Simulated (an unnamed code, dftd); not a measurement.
Species: C3H2F2, charge 0, singlet. C3H2F2 (1,1-difluoropropa-1,2-diene, SMILES C=C=C(F)F).
B3LYP-D3(BJ)/def2-TZVP minimum from the unnamed code:
```xyz
7

C     -2.1755     0.0005    -0.0234
C     -0.8757     0.0002    -0.0094
C      0.4193    -0.0001     0.0045
F      1.1859     1.0421    -0.2987
F      1.1787    -1.0427     0.3241
H     -2.7355    -0.2641    -0.9154
H     -2.7544     0.2653     0.8564
```
Charge 0, spin multiplicity 1.

Quantity: enthalpy of formation at 298 K (by atomisation, with harmonic B3LYP-D3(BJ) thermal terms and the atoms' measured values of the G2/97 table; no spin-orbit terms), in kcal/mol. Open shells are spin-unrestricted; no spin-orbit coupling. Cores are frozen in correlated methods. Rows without X2C or -DK are non-relativistic. CBS(X,Y): correlation extrapolated as X^-3, Hartree-Fock from the larger set. A bracket is a step between two methods taken in the basis named. Functionals run without relativity, which enters their misses. '+ core + X2C': CCSD(T) terms for core correlation (cc-pwCVTZ) and scalar relativity (cc-pVTZ-DK). For partners of very few electrons the exact lower level stands in for a higher one. The restricted determinant of C3H2F2 (C=C=C(F)F, singlet) is unstable towards broken spin symmetry in at least one set run.

```json
[
 {"level": "PBE-D3(BJ)/def2-TZVPD", "program": "unnamed code + dftd3", "enthalpy of formation at 298 K (kcal/mol)": "-79.2", "difference against the last row": "-37.6"},
 {"level": "PBE/def2-TZVPD", "program": "unnamed code", "enthalpy of formation at 298 K (kcal/mol)": "-76.8", "difference against the last row": "-35.2"},
 {"level": "r2SCAN/def2-TZVPD", "program": "unnamed code", "enthalpy of formation at 298 K (kcal/mol)": "-46.9", "difference against the last row": "-5.3"},
 {"level": "B3LYP-D4/def2-TZVPD", "program": "unnamed code + dftd4", "enthalpy of formation at 298 K (kcal/mol)": "-41.6", "difference against the last row": "0.0"},
 {"level": "PBE0-D3(BJ)/def2-TZVPD", "program": "unnamed code + dftd3", "enthalpy of formation at 298 K (kcal/mol)": "-50.6", "difference against the last row": "-9.0"},
 {"level": "CAM-B3LYP-D4/def2-TZVPD", "program": "unnamed code + dftd4", "enthalpy of formation at 298 K (kcal/mol)": "-45.1", "difference against the last row": "-3.5"},
 {"level": "wB97X-V/def2-TZVPD", "program": "unnamed code", "enthalpy of formation at 298 K (kcal/mol)": "-39.9", "difference against the last row": "1.7"},
 {"level": "wB97M-V/def2-TZVPD", "program": "unnamed code", "enthalpy of formation at 298 K (kcal/mol)": "-42.8", "difference against the last row": "-1.2"},
 {"level": "MP2/cc-pVDZ", "program": "unnamed code", "enthalpy of formation at 298 K (kcal/mol)": "-0.4", "difference against the last row": "41.2"},
 {"level": "CCSD/cc-pVQZ", "program": "unnamed code", "enthalpy of formation at 298 K (kcal/mol)": "-12.3", "difference against the last row": "29.3"},
 {"level": "CCSD(T)/cc-pVQZ", "program": "unnamed code", "enthalpy of formation at 298 K (kcal/mol)": "-29.9", "difference against the last row": "11.7"},
 {"level": "CCSDT(Q)/cc-pVDZ", "program": "unnamed code", "enthalpy of formation at 298 K (kcal/mol)": "22.5", "difference against the last row": "64.1"},
 {"level": "CCSD(T)/CBS(cc-pVTZ,cc-pVQZ) + [CCSDT(Q) - CCSD(T)]/cc-pVDZ + core + X2C", "program": "unnamed code", "enthalpy of formation at 298 K (kcal/mol)": "-41.6", "difference against the last row": "0.0"}
]
```
